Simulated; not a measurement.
Input (revPBE/def2-TZVPD):

Input:
```yaml
crystal:
  periodic: [false, false, false]
  atoms:
    - {symbol: Ga, position_ang: [-0.00000000, -0.00000000, -0.87130525]}
    - {symbol: Cl, position_ang: [0.00000000, 0.00000000, 1.58885075]}
basis:
  gaussian:
    orbitals: def2-TZVPD
hamiltonian:
  xc: {name: revPBE}
total_charge: -1
magnetization: {spin_polarized: true, initial_magnetization: 1}
output: {forces: true}
```

Output:

```
WARN dft: RAYON_NUM_THREADS=1 ignored (pool sized by the plan → 1); use --threads N
Functional definition: revPBE
integrals: 0.03 GiB planned
656 factors; their error is unknown
mean field: 0.28 GiB planned
mean field evaluation 1: about -64889.7820 eV, gradient 3.7e1 eV
mean field evaluation 2: about -64878.5930 eV, gradient 5.7e1 eV
mean field evaluation 4: about -64896.6048 eV, gradient 8.0e0 eV
mean field evaluation 8: about -64896.9055 eV, gradient 2.4e-2 eV
mean field evaluation 16: about -64896.8059 eV, gradient 2.4e0 eV
mean field evaluation 32: about -64895.7593 eV, gradient 5.0e-5 eV
mean field -64896.88453419 eV, -2384.9165179434 hartree, gradient 8.2e-5 eV, S^2 0.753474; 5 other end points of the search recorded, 0 dependent functions left out
the calculation of the forces begins
reference -64896.88457546 eV, -2384.9165194600 hartree; 25, 24 occupied and 75, 76 virtual orbitals, 656 factors
Total energy: -64896.88457546 eV, -2384.9165194600 hartree
Atom 0 at    -0.000000    -0.000000    -0.871305 Å, force     0.000000     0.000000     0.035833 eV/Å
Atom 1 at     0.000000     0.000000     1.588851 Å, force    -0.000000     0.000000    -0.035833 eV/Å
Dipole moment:     0.000000    -0.000000    -0.126541 e Å
```
